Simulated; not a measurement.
Results of a calculation; reference values are marked as such.
Code: a radial shooting solver on a logarithmic mesh with Libxc functionals. Model: scalar-relativistic Kohn-Sham, PBEsol, spin-unpolarised, spherical densities, finite nucleus; Fermi nuclear charge, rms radius of each element as measured or else 0.836 A^(1/3) + 0.57 fm. Each species is in its NIST ground configuration. Rank Hs, Fe, Ru, Os by Delta-SCF ionisation energy (eV), largest first.

Answer. Os 9.620, Hs 9.575, Fe 8.745, Ru 7.299.

Timing: 8 timed runs behind this took 0.09 to 0.25 s of wall time each (median 0.15 s), on one thread (processor not recorded).
